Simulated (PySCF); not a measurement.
Geometry:
| atom | x (Å) | y (Å) | z (Å) |
| --- | --- | --- | --- |
| Ni1 | 0.015 | 0.004 | 0.077 |
| Cl2 | -0.189 | 0.248 | 2.367 |
| C3 | 1.763 | -0.103 | -0.188 |
| O4 | 2.904 | -0.182 | -0.331 |
| C5 | -0.763 | 1.479 | -0.528 |
| O6 | -1.273 | 2.455 | -0.865 |
| C7 | -0.869 | -1.501 | -0.230 |
| O8 | -1.449 | -2.485 | -0.385 |

Total charge -1.

Geometry: PBE0-D3(BJ)/def2-SVP; GIAO shifts from PySCF 2.14.0 with density-fitted response routines, gas phase, non-relativistic, averaged over equivalent atoms.

At B3LYP/pcSseg-1 (pcSseg-2 on Ni) (199 basis functions, 50 s wall time on 1 thread of an Arm Neoverse V2, shared host):
```csv
atoms,δ (ppm)
Cl2,-443.6
C3/C5/C7,214.1
O4/O6/O8,391.1
```

δ = σ(ref) − σ, references computed at the same level: HCl for 35Cl (σref 930.46); TMS for 13C (σref 179.24); 17O (σref 334.04) against H2O.

**Question.** What do these become at PBE/pcSseg-1 (pcSseg-2 on Ni)?

**Answer.** 
```csv
atoms,δ at PBE/pcSseg-1 (pcSseg-2 on Ni),change
Cl2,-407.1,+36.5
C3/C5/C7,204.6,-9.5
O4/O6/O8,384.5,-6.6
```

δ = σ(ref) − σ, references computed at the same level: 35Cl (σref 933.68) vs HCl; 13C (σref 180.03) vs TMS; H2O for 17O (σref 334.63).

The largest change is at Cl2 (chlorine bonded to Ni). Cost: 199 basis functions, 100 s wall time on 1 thread of an Arm Neoverse V2, shared host.

Unscaled 17O shifts of doubly bonded oxygen tend to come out too high, by tens of ppm or more. Experimental scales use liquid or dissolved standards, which lie at an offset from isolated H2O (liquid H2O: subtract about 36 ppm).
